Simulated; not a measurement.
Reaction (substitution at a C–S bond): `CB(O)SCO` + `[NH2][GeH3]` → `OC[NH][GeH3]` + `CB(O)S`

Calculated with an electronic-structure code (gas phase, PBE0-D4/def2-TZVP geometries, no zero-point term in ΔE). CCSD(T)/CBS is the MP2 limit (def2-TZVPP, def2-QZVPP) plus CCSD(T) − MP2 in def2-TZVPP, frozen cores. Functionals use def2-TZVPP. B3LYP here is the variant with VWN-RPA as its local correlation; programs differ in this. For Ge outer-core shells are correlated without core-valence functions, which leaves a few kJ/mol of doubt a bond. Scalar relativity is left out up to krypton. Each species was taken in one conformer, which may not be the lowest.

`CB(O)SCO`:

Cartesian coordinates in Å:
```
C -0.279 1.456 -0.391
B 0.150 0.170 -1.180
O 0.175 0.238 -2.539
S 0.645 -1.405 -0.410
C 0.431 -1.097 1.374
O -0.824 -1.443 1.868
H -0.976 1.265 0.428
H -0.738 2.180 -1.068
H 0.599 1.935 0.055
H 0.466 -0.568 -2.974
H 1.155 -1.736 1.878
H 0.688 -0.051 1.566
H -1.492 -0.943 1.392
```

`[NH2][GeH3]`:

```xyz
7

N    -0.751    0.032   -0.886
Ge    0.343    0.110    0.595
H    -0.282    0.270   -1.750
H    -1.199   -0.866   -1.011
H    -0.531   -0.229    1.812
H     1.545   -0.865    0.558
H     0.876    1.548    0.681
```

`OC[NH][GeH3]`:

```xyz
11

O     0.294   -1.043    1.392
C    -0.788   -0.279    0.865
N    -0.684   -0.157   -0.544
Ge    0.807    0.700   -1.226
H     0.238   -1.040    2.352
H    -1.743   -0.760    1.117
H    -0.780    0.726    1.308
H    -0.896   -1.029   -1.009
H     0.952    1.988   -0.402
H     0.493    1.014   -2.698
H     2.108   -0.122   -1.153
```

`CB(O)S`:

Z-matrix (Å, degrees):
```
C
B 1 1.565
H 1 1.094 2 110.8
H 1 1.094 2 111.3 3 118.3
H 1 1.091 2 111.4 3 -120.6
O 2 1.359 1 119.2 3 118.3
S 2 1.829 1 122.6 3 -61.5
H 6 0.961 2 115.1 1 -179.8
H 7 1.341 2 96.8 1 -0.2
```

| level | ΔE (kJ/mol) | difference from CCSD(T)/CBS |
| --- | --- | --- |
| PBE-D4 | 6.8 | 4.6 |
| r2SCAN-D4 | 4.7 | 2.5 |
| ωB97M-V | 1.3 | -0.9 |
| B2PLYP | 0.3 | -1.9 |
| PBE | 5.5 | 3.3 |
| PBE0 | 2.4 | 0.2 |
| B3LYP | -0.5 | -2.7 |
| MP2/def2-TZVPP | 1.6 | -0.6 |
| CCSD/def2-TZVPP | -4.2 | -6.4 |
| CCSD(T)/def2-TZVPP | -1.4 | -3.6 |
| HF/def2-QZVPP | -10.0 | -12.2 |
| MP2/def2-QZVPP | 3.8 | 1.6 |
| SCS-MP2/def2-QZVPP | 1.1 | -1.1 |
| HF/CBS(def2) | -9.9 | -12.1 |
| MP2/CBS(def2) | 5.2 | 3.0 |
| CCSD/CBS(def2) | -0.6 | -2.8 |
| CCSD(T)/CBS | 2.2 | 0 |

Largest T1 diagnostic among the species: 0.012.

In def2-TZVPP, CCSD(T) changes the Hartree–Fock value by +9.1 kJ/mol (the triples alone add +2.8 kJ/mol) and MP2 changes it by +12.1 kJ/mol. From PBE to PBE0 (25 % exact exchange), in def2-TZVPP and without D4, ΔE moves by −3.2 kJ/mol.

CCSD(T)/CBS has its own doubt, a few kJ/mol and more with outer-core shells, so smaller differences from it don't rank the levels.

Wall times of runs on species here (7 to 13 atoms): PBE-D4/def2-TZVPP single point (4 runs), 1.2 to 7.5 s each on 2 to 4 threads, plus one NVIDIA H100 GPU for one of the runs; r2SCAN-D4/def2-TZVPP single point (4 runs), 2.7 to 8.5 s each on 2 to 4 threads, plus one NVIDIA H100 GPU for one of the runs; B97M-V/def2-TZVPP single point (2 runs), 4.7 to 5.5 s each on 2 threads; MP2/def2-QZVPP single point (4 runs), 9 to 33 s each on 2 to 4 threads, plus one NVIDIA H100 GPU for one of the runs; CCSD(T)/def2-TZVPP single point (4 runs), 9.5 s to 3.1 min each on 2 to 4 threads, plus one NVIDIA H100 GPU for one of the runs; PBE0-D4/def2-TZVP vibrational analysis (2 runs), 38 to 87 s each on 2 threads. They ran on AMD EPYC 7R13 or Arm Neoverse V1 (where recorded). Some hosts and some GPUs were shared, and the program was a development build.
